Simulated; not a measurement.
Results of a calculation; reference values are marked as such.
The silver ion Ag+, configuration [Kr] 4d10 (the NIST ground configuration).

Level of theory: Dirac Kohn-Sham, PW91, spin-unpolarised, spherical densities, finite nucleus; Fermi nuclear charge, rms radius 4.5454 fm (a radial shooting solver on a logarithmic mesh with Libxc functionals).

Energy parts (eV):
part                       energy
total                 -144701.284
kinetic                151426.022
electron-nucleus      -350523.004
Hartree                 58480.459
exchange-correlation    -4084.761

Orbitals (lengths in bohr, moments of r in powers of bohr; r(max) is where P^2 peaks; r(90%) holds 90 % of the orbital's charge):
orbital  occ.  eigenvalue (eV)   r(max)  r(90%)      <r>
1s1/2       2        -25325.82  0.02015  0.0558  0.03111
2s1/2       2        -3734.926   0.1141   0.208   0.1345
2p1/2       2        -3471.830  0.08817   0.187   0.1141
2p3/2       4        -3296.423  0.09243   0.194   0.1192
3s1/2       2        -691.3669   0.3328   0.543   0.3683
3p1/2       2        -586.6582   0.3192   0.543   0.3600
3p3/2       4        -555.7053   0.3291   0.558   0.3709
3d3/2       4        -370.1938   0.2721   0.544   0.3437
3d5/2       6        -363.9607   0.2750   0.549   0.3473
4s1/2       2        -103.2979   0.8228    1.33   0.9124
4p1/2       2         -70.3844   0.8602    1.45   0.9799
4p3/2       4         -65.2954   0.8852    1.50    1.012
4d3/2       4         -16.0594    1.030    2.21    1.374
4d5/2       6         -15.4917    1.042    2.26    1.397

The highest occupied level is 4d5/2 at -15.492 eV. The density falls to 0.001 e/bohr^3 at r = 3.59 bohr. The electron density at the nucleus is 1.457e+05 e/bohr^3.

Time and hardware: the calculation behind this needed 0.16 s on one thread (processor not recorded).
